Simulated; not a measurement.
Species: K14+. Configuration: [He] 2s2 2p1 (the NIST ground configuration). Method: scalar-relativistic Kohn-Sham, LDA (Slater exchange, Perdew-Wang correlation), spin-unpolarised, spherical densities, point nucleus; computed with a radial shooting solver on a logarithmic mesh with Libxc functionals.

Normalised radial functions P(r) = r R(r), r in bohr:

r	1s	2s	2p
0.003528	0.5489	0.1778	0.0034
0.003883	0.5996	0.1942	0.0040
0.004274	0.6545	0.2120	0.0049
0.004743	0.7191	0.2329	0.0059
0.005221	0.7837	0.2537	0.0071
0.005747	0.8533	0.2762	0.0085
0.006326	0.9282	0.3003	0.0103
0.006963	1.0085	0.3261	0.0123
0.007665	1.0944	0.3537	0.0148
0.008437	1.1861	0.3831	0.0177
0.009287	1.2835	0.4143	0.0212
0.01022	1.3867	0.4472	0.0254
0.01125	1.4956	0.4817	0.0304
0.01249	1.6196	0.5209	0.0369
0.01374	1.7392	0.5584	0.0441
0.01513	1.8632	0.5970	0.0526
0.01665	1.9908	0.6363	0.0627
0.01833	2.1211	0.6758	0.0747
0.02018	2.2527	0.7150	0.0888
0.02221	2.3841	0.7532	0.1054
0.02445	2.5135	0.7896	0.1249
0.02691	2.6388	0.8230	0.1476
0.02963	2.7576	0.8524	0.1742
0.03261	2.8671	0.8765	0.2051
0.03618	2.9718	0.8946	0.2439
0.03983	3.0521	0.9022	0.2855
0.04384	3.1134	0.8992	0.3331
0.04826	3.1523	0.8835	0.3872
0.05312	3.1657	0.8530	0.4484
0.05848	3.1506	0.8058	0.5170
0.06437	3.1048	0.7398	0.5934
0.07085	3.0266	0.6534	0.6777
0.07799	2.9154	0.5451	0.7696
0.08585	2.7719	0.4142	0.8687
0.09526	2.5820	0.2467	0.9831
0.1049	2.3787	0.0695	1.0936
0.1154	2.1534	-0.1273	1.2068
0.1271	1.9125	-0.3402	1.3200
0.1399	1.6632	-0.5642	1.4300
0.154	1.4134	-0.7931	1.5330
0.1695	1.1711	-1.0191	1.6246
0.1865	0.9436	-1.2332	1.7001
0.2053	0.7375	-1.4258	1.7546
0.226	0.5573	-1.5871	1.7837
0.2488	0.4059	-1.7080	1.7833
0.2761	0.2750	-1.7845	1.7465
0.3039	0.1832	-1.7996	1.6775
0.3345	0.1162	-1.7595	1.5760
0.3682	0.0698	-1.6667	1.4450
0.4053	0.0395	-1.5274	1.2900
0.4461	0.0209	-1.3517	1.1182
0.4911	0.0103	-1.1525	0.9386
0.5406	0.0047	-0.9442	0.7603
0.595	0.0020	-0.7409	0.5924
0.655	0.0007	-0.5549	0.4421
0.7268	0.0002	-0.3830	0.3053
0.8	0.0001	-0.2567	0.2054
0.8806	0.0000	-0.1619	0.1305
0.9694	0.0000	-0.0955	0.0778
1.067	0.0000	-0.0524	0.0433
1.175	0.0000	-0.0265	0.0223

1s: eigenvalue -4182.1 eV, 0 radial nodes, <r> = 0.0808 bohr, 90 % of the charge inside 0.144 bohr. 2s: eigenvalue -865.95 eV, 1 radial node at r = 0.109 bohr, <r> = 0.348 bohr, 90 % of the charge inside 0.532 bohr. 2p: eigenvalue -818.77 eV, 0 radial nodes, <r> = 0.301 bohr, 90 % of the charge inside 0.485 bohr.

Run time: the calculation behind this took 0.05 s on one thread of Arm Neoverse N1. The host was shared with other jobs, which can slow a run.
